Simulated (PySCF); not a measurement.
Family: butyltin and kin on the adamantane-like cage (RSn)4O6. All species are isolated molecules in the gas phase. Each species was relaxed from one start; no search for lower structures was made at this level. In the def2 sets, heavy atoms carry core potentials.

The LUMO from two functionals at the same geometries (PBE0-D3(BJ)/def2-SVP), both in PySCF: PBE-D3(BJ)/def2-SVP and B3LYP-D3(BJ)/def2-SVP. B3LYP has the VWN-RPA correlation part, as in Gaussian. 

```csv
species,PBE-D3(BJ)/def2-SVP (eV)
R = H ((HSn)4O6),-2.62
R = CH3 ((CH3Sn)4O6),-2.11
R = CH2=CH ((CH2=CHSn)4O6),-2.26
```

Q: What does B3LYP-D3(BJ)/def2-SVP give for each?

A: 
- R = H ((HSn)4O6): -2.03
- R = CH3 ((CH3Sn)4O6): -1.52
- R = CH2=CH ((CH2=CHSn)4O6): -1.66
Over these rows, drawn at random from the members with no instability flagged (it was tested for open shells, ions and some series alone), PBE minus B3LYP-D3(BJ): mean -0.59 eV, from -0.60 eV to -0.59 eV.
